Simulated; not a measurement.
Consider the redistribution: `C[SiH2]B(C)C` + `N[SiH2]N[SiH2]Cl` → `CB(C)[SiH2]N` + `C[SiH2]N[SiH2]Cl`.

Computed with an electronic-structure code on PBE0-D4/def2-TZVP structures; ΔE is electronic, products minus reactants. CBS: MP2 limit from def2 TZ/QZ plus the TZ coupled-cluster correction, frozen cores. Functionals use def2-TZVPP. B3LYP here is the variant with VWN-RPA as its local correlation; programs differ in this. One conformer a species, not always the lowest.

| level | ΔE (kJ/mol) |
| --- | --- |
| PBE-D4 | 19.5 |
| B3LYP | 19.4 |

**Question.** What does CCSD(T)/CBS give? (An estimate is asked.)

**Answer.** The calculation gave: +20.9 kJ/mol. The listed levels differ from it by -1.4, -1.5 kJ/mol.

Largest T1 diagnostic among the species: 0.011.

CCSD(T)/CBS has its own doubt, a few kJ/mol and more with outer-core shells, so smaller differences from it don't rank the levels.

Wall times of runs on species here: CCSD(T)/def2-TZVPP single point (4 runs), 4.6 to 16 min each. They ran on 4 threads of Arm Neoverse V1 or Arm Neoverse V2 (where recorded). Some shared hosts; development build.
